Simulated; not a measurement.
Task: Ac XXXIV, 56 electrons, occupied as [Kr] 4d10 4f10 (the NIST ground configuration). All-electron calculation, scalar-relativistic Kohn-Sham, Wu-Cohen GGA, spin-polarised, spherical densities, finite nucleus; open shells are filled with parallel spins first (spin-orbit coupling, left out, can overturn this in heavy ions); Fermi nuclear charge, rms radius 5.6697 fm. Program: a radial shooting solver on a logarithmic mesh with Libxc functionals. Some entries of the table are withheld. Estimate them.

orbital,occ.,eigenvalue (hartree),<r> (bohr)
1s down,1,-3972.214,0.01433
1s up,1,-3972.213,0.01433
2s up,1,-766.1711,0.06020
2s down,1,-766.1633,0.06020
2p up,3,-650.3499,0.05560
2p down,3,-650.3431,0.05560
3s up,1,-220.6444,0.1550
3s down,1,-220.4561,0.1549
3p up,3,-188.1445,0.1583
3p down,3,-187.9483,0.1582
3d up,5,-158.5129,0.1437
3d down,5,-158.3606,0.1436
4s up,1,-82.41856,(1)
4s down,1,-82.14322,(2)
4p up,3,(3),0.3509
4p down,3,(4),0.3513
4d up,5,-60.02331,0.3585
4d down,5,-59.76878,0.3590
4f up,7,-48.10244,0.3438
4f down,3,-47.81445,0.3446

Result: 
(1) 4s up <r> (bohr): 0.3303
(2) 4s down <r> (bohr): 0.3305
(3) 4p up eigenvalue (hartree): -71.43311
(4) 4p down eigenvalue (hartree): -71.17497

Run time: the run behind this took 0.2 s on one thread (processor not recorded).
